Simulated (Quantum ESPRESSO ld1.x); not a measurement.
The numbers below are computed, except where a source is named.
Task: The mean radii <r> (bohr) of the occupied orbitals of an atom or ion are listed with their occupations. Code: ld1.x of Quantum ESPRESSO 7.5. Model: Dirac Kohn-Sham, LDA (Slater exchange, VWN5 correlation), spin-unpolarised, spherical densities, point nucleus.

| orbital | occ. | <r> |
|---|---|---|
| 1s1/2 | 2 | 0.01139 |
| 2s1/2 | 2 | 0.04692 |
| 2p1/2 | 2 | 0.03732 |
| 2p3/2 | 4 | 0.04919 |
| 3s1/2 | 2 | 0.1231 |
| 3p1/2 | 2 | 0.1149 |
| 3p3/2 | 4 | 0.1361 |
| 3d3/2 | 4 | 0.1165 |
| 3d5/2 | 6 | 0.1226 |
| 4s1/2 | 2 | 0.2652 |
| 4p1/2 | 2 | 0.2620 |
| 4p3/2 | 4 | 0.3021 |
| 4d3/2 | 4 | 0.2948 |
| 4d5/2 | 6 | 0.3061 |
| 4f5/2 | 6 | 0.2874 |
| 4f7/2 | 8 | 0.2927 |
| 5s1/2 | 2 | 0.5345 |
| 5p1/2 | 2 | 0.5491 |
| 5p3/2 | 4 | 0.6324 |
| 5d3/2 | 4 | 0.6853 |
| 5d5/2 | 6 | 0.7130 |
| 6s1/2 | 2 | 1.161 |
| 6p1/2 | 2 | 1.278 |
| 6p3/2 | 4 | 1.533 |
| 5f5/2 | 6 | 0.9475 |
| 5f7/2 | 7 | 0.9761 |
| 6d3/2 | 1 | 2.111 |

Name the element and its charge. Open shells, if any, fill j = l - 1/2 first.

Result: Z = 103, lawrencium, charge +3: Lr3+ in [Rn] 5f13 6d1. The 1s radius gives Z: for a bare nucleus <r> = (2 gamma + 1)/(2Z) with gamma = sqrt(1 - (Z/c)^2), 0.01126 bohr for Z = 103, and screening makes it slightly larger (0.01139 here). The occupations add up to 100, and the charge is Z minus that.

Run time: the calculation behind this took 1 s of wall time on one thread (processor not recorded).
